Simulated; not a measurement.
Saddle point of CH$_{5}$AlF$_{2}$O, closed shell (AlHF₂ ([F][AlH][F]) + CH₄O ([CH3][OH]) → CH₃AlF₂O ([CH3][O][Al]([F])[F]) + H₂; bonds formed: H2–H5; dative contacts that become bonds: Al1–O6; bonds broken: Al1–H2, H5–O6), PBE0-D4/def2-TZVP structure:

```xyz
10
angstrom
Al -1.4358 0.2027 -0.2019
H -1.4095 -1.3025 0.6904
F -1.3949 -0.0595 -1.8253
F -2.5139 1.2696 0.4207
H -0.4555 -0.8868 0.7963
O 0.1927 0.1572 0.5549
C 1.4977 0.1492 -0.0043
H 1.7662 1.1664 -0.2934
H 2.2048 -0.2011 0.7486
H 1.5484 -0.4952 -0.8860
```

Energies are electronic, without zero-point energy. Barriers and step energies count from the start structure reached by relaxing down the imaginary mode; all methods use the PBE0-D4 structures, on which another method's saddle can fall below an end. Basis: def2-TZVPP, with def2-QZVPP for the basis limit; cores frozen in the correlated methods. B3LYP uses VWN-RPA correlation. Extrapolation: Hartree–Fock as exp(−7.88 √X), correlation as X^−2.97.

```csv
method,barrier (kJ/mol),step energy (kJ/mol)
SPW92,58.4,13.9
PBE-D4,69.9,2.0
BLYP-D4,77.8,-3.7
r2SCAN-D4,77.3,1.8
B97M-V,93.4,16.5
PBE0-D4,85.4,8.4
B3LYP-D4,89.5,2.6
r2SCAN0-D4,89.6,6.8
BHLYP-D4,?,10.3
CAM-B3LYP-D4,94.7,8.2
wB97X-V,97.8,9.4
wB97M-V,?,8.0
B2PLYP,91.7,1.4
PBE-QIDH,?,7.5
RPA on PBE,97.6,7.6
HF,141.3,15.0
MP2,90.2,-1.6
CCSD,105.4,7.7
CCSD(T),98.2,5.8
```

Fill in the withheld barriers. (An estimate is asked for; the value comes from the calculation.)

The calculation gives: wB97M-V 97.4; BHLYP-D4 108.3; PBE-QIDH 93.7 kJ/mol. Each is the energy of the saddle less that of the start structure, by the same method.

For comparison, the barrier by CCSD(T) at an estimated basis limit (MP2 extrapolated from triple and quadruple zeta, plus CCSD(T) − MP2 in triple zeta) is 97.9 kJ/mol.

T1 diagnostic: at most 0.013.

The step is the kind of ligand exchange by which a precursor binds to a hydroxyl group, or is hydrolysed, in atomic layer deposition of oxides.

Labels in which every atom is bracketed show which atoms are joined, not bond orders.

For scale, one of the runs: CCSD(T)/def2-TZVPP, 236 basis functions, launched by `dft run in.yaml --threads 4 --pin off --events-out ev --progress --plain --max-ram 9574MiB`. Time: 3.5 min of wall clock on 4 CPU threads of an Arm Neoverse N1; the host was shared. Peak host memory: 4.6 GiB.
